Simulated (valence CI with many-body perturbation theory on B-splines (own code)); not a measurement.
## Hyperfine factors and g values of Ra LXXIII

Calculated by relativistic CI+MBPT: six valence electrons over a frozen Dirac-Fock core [Ne], radial functions for each j: 9 s, 9 p, 8 d, 6 f, 3 g, 1 h, with the one-electron correlation potential Σ1, the two-electron term Σ2, the three-electron term Σ3, Breit, model QED; selected CI, second order for the rest, scaled by the run's own slope (own B-spline code, finite nucleus).

No measured spectrum was set against this ion. As an estimate, large intervals hold to a few tenths of a per cent, small ones and those within an open d or f shell to about a per cent. Among the levels kept, up to 1200 cm⁻¹ of a level comes from second order outside the variational space, and about a tenth of that is noise between levels of different J, which matters for small intervals.

A/g_I is the dipole constant over the nuclear g factor μ/I (μ in nuclear magnetons, uniformly magnetised nucleus), B/Q the quadrupole constant per barn. Both hold the static response of the core; the bare values leave it out. Large factors of s and p1/2 electrons are usually good to 5 to 10 %; those of open d and f shells near neutrality can be off by tens of per cent, and small factors of p3/2, d and f electrons come from cancelling terms and can be off by a factor of two or in sign, in half-filled shells by more. B is blank for J = 1/2, where it vanishes, and for nearly pure S terms. Energies count from the lowest level. Levels with J = 0 are left out.

Levels are named by their leading jj configuration (3d3/2^4 stands for four electrons in 3d with j = 3/2), which in mixed levels can hold well under half, so a name can repeat and another be missing. Letters in brackets count levels of one name in rising energy.

```tsv
Level	E (× 10³ cm⁻¹)	g	A/g_I (MHz)	A/g_I bare	B/Q (MHz/b)	B/Q bare
(3s^2 3p1/2^2 3p3/2^2) J=2	0.00	1.319	384000	382000	33700	33300
(3s^2 3p1/2^2 3p3/2 3d3/2) J=2	2373.4	1.039	296000	298000	-4990	-4710
(3s^2 3p1/2^2 3p3/2 3d3/2) J=1	2464.5	1.076	288000	291000	-370000	-368000
(3s^2 3p1/2^2 3p3/2 3d3/2) J=3	2464.8	1.064	294000	296000	911000	905000
(3s^2 3p1/2^2 3p3/2 3d5/2) J=4	3855.8	1.238	192000	194000	922000	916000
(3s^2 3p1/2^2 3p3/2 3d5/2) J=2	3940.4	1.213	109000	113000	-524000	-517000
(3s^2 3p1/2^2 3p3/2 3d5/2) J=3	4117.7	1.207	170000	173000	-68400	-64700
(3s^2 3p1/2^2 3p3/2 3d5/2) J=1	4237.1	1.059	-149000	-140000	118000	118000
(3s^2 3p1/2^2 3d3/2^2) J=2	4850.5	0.759	209000	215000	4270	4460
(3s^2 3p1/2^2 3d3/2 3d5/2) J=3	6387.3	1.065	117000	122000	38800	39600
(3s^2 3p1/2^2 3d3/2 3d5/2) J=2	6497.5	1.157	91900	96900	-68600	-70400
(3s^2 3p1/2^2 3d3/2 3d5/2) J=4	6540.7	1.043	128000	133000	254000	260000
(3s^2 3p1/2^2 3d3/2 3d5/2) J=1	6553.9	1.493	-13200	-9760	50200	51400
(3s^2 3p1/2 3p3/2^3) J=1	6578.0	1.484	-694000	-678000	-403000	-399000
(3s^2 3p1/2 3p3/2^3) J=2	6668.8	1.140	1470000	1450000	-842000	-832000
(3s^2 3p1/2^2 3d5/2^2) J=4	8009.9	1.173	82000	86500	116000	118000
(3s^2 3p1/2^2 3d5/2^2) J=2	8108.4	1.193	81000	85900	-75000	-76800
(3s 3p1/2^2 3p3/2^3) J=2	8545.2	1.454	3240000	3190000	-738000	-731000
(3s^2 3p1/2 3p3/2^2 3d3/2) J=1 [a]	8717.4	1.180	-1770000	-1730000	-290000	-287000
(3s^2 3p1/2 3p3/2^2 3d3/2) J=2 [a]	8848.5	1.025	744000	738000	-408000	-404000
(3s^2 3p1/2 3p3/2^2 3d3/2) J=1 [b]	8896.6	1.018	763000	756000	-150000	-149000
(3s^2 3p1/2 3p3/2^2 3d3/2) J=3 [a]	8926.4	1.053	727000	722000	35600	37000
(3s^2 3p1/2 3p3/2^2 3d3/2) J=4	8995.8	1.032	862000	854000	145000	148000
(3s^2 3p1/2 3p3/2^2 3d3/2) J=2 [b]	9142.0	0.790	1250000	1240000	481000	480000
(3s^2 3p1/2 3p3/2^2 3d3/2) J=3 [b]	9281.2	1.153	81900	87200	79200	79800
(3s^2 3p1/2 3p3/2^2 3d3/2) J=2 [c]	9371.5	1.239	743000	735000	-79200	-80800
(3s^2 3p1/2 3p3/2^2 3d3/2) J=1 [c]	9441.3	1.380	173000	175000	396000	392000
(3s^2 3p1/2 3p3/2^2 3d3/2) J=1 [d]	9568.2	0.963	-1060000	-1030000	-284000	-279000
(3s^2 3p1/2 3p3/2^2 3d5/2) J=4 [a]	10290	1.292	-203000	-194000	235000	237000
(3s^2 3p1/2 3p3/2^2 3d5/2) J=3 [a]	10292	1.306	-357000	-345000	97800	98900
(3s^2 3p1/2 3p3/2^2 3d5/2) J=4 [b]	10414	1.168	742000	735000	42300	43900
(3s^2 3p1/2 3p3/2^2 3d5/2) J=5	10442	1.180	669000	663000	168000	171000
(3s^2 3p1/2 3p3/2^2 3d5/2) J=1 [a]	10463	0.856	2050000	2030000	20200	20400
(3s^2 3p1/2 3p3/2^2 3d5/2) J=2 [a]	10635	1.273	-602000	-586000	711000	706000
```

Run time: the run behind this took 7.6 min of wall time on one thread of Intel Xeon at 2.3 GHz. The host was shared with other jobs.
